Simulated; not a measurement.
The numbers below are computed, except where a source is named.
Species: Tl37+. Configuration: [Ar] 3d10 4s2 4p4 4d8 5s2 (not the ground configuration). Level of theory: scalar-relativistic Kohn-Sham, OLYP, spin-polarised, spherical densities, finite nucleus; open shells are filled with parallel spins first (spin-orbit coupling, left out, can overturn this in heavy ions); Fermi nuclear charge, rms radius 5.4759 fm (a radial shooting solver on a logarithmic mesh with Libxc functionals).

Unscreened Slater integrals over Kohn-Sham orbitals (cm^-1). They are taken over the spin-up orbitals. Empty in this configuration: 4f.

F0(5s,5s): 306360
F0(5s,4d): 363730
G2(5s,4d): 41401
F0(5s,4p): 363820
G1(5s,4p): 37076
F0(5s,4f): 368520
G3(5s,4f): 37689
F0(4d,4d): 521090
F2(4d,4d): 265880
F4(4d,4d): 181150
F0(4d,4p): 520560
F2(4d,4p): 267040
G1(4d,4p): 332160
G3(4d,4p): 212880
F0(4d,4f): 535140
F2(4d,4f): 267810
F4(4d,4f): 174340
G1(4d,4f): 272270
G3(4d,4f): 189290
G5(4d,4f): 139570
F0(4p,4p): 521460
F2(4p,4p): 271920
F0(4p,4f): 535280
F2(4p,4f): 271170
G2(4p,4f): 213570
G4(4p,4f): 157590
F0(4f,4f): 561840
F2(4f,4f): 302410
F4(4f,4f): 198670
F6(4f,4f): 145810

Derived for the open shells (J is the average intra-shell exchange parameter used in DFT+U). 4p: J = F2/5 = 54380 cm^-1. 4d: Racah B = F2/49 - 5 F4/441 = 3372 cm^-1, C = 35 F4/441 = 14380 cm^-1, C/B = 4.26, F4/F2 = 0.681, J = (F2 + F4)/14 = 31930 cm^-1.

Run time: the run behind this took 0.2 s of wall time on one thread (processor not recorded).
